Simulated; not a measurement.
Final energies of [TaF4]− in kcal/mol relative to the state "singlet", each level at its own relaxed geometry (unnamed code in def2-TZVPD with def2 ECPs; open shells unrestricted; singlets unrestricted at r2SCAN, unrestricted at B3LYP (VWN5), unrestricted at PBE0). An optimiser finds the nearest stationary point, so a lower structure may exist.

The multiplicity alone is fixed; the levels may sit in different spatial states of the open shells.

The structure taken as zero, at PBE0/def2-TZVPD with def2 ECPs:

```xyz
5

Ta    -0.0001     0.0000     0.0000
F      0.5526     0.9401     1.5669
F      1.6579    -0.9461    -0.0173
F     -1.6584     0.9457     0.0177
F     -0.5521    -0.9397    -1.5674
```
Charge -1, spin multiplicity 1.

```tsv
state	ends at PBE0 as	r2SCAN	B3LYP (VWN5)	PBE0
triplet	bonds of the start, square planar (D2h)	20.5	24.4	20.9
singlet	bonds of the start, square planar (D4h)	0.0	0.0	0.0
```

Spin–orbit coupling is left out, which matters for heavy atoms.
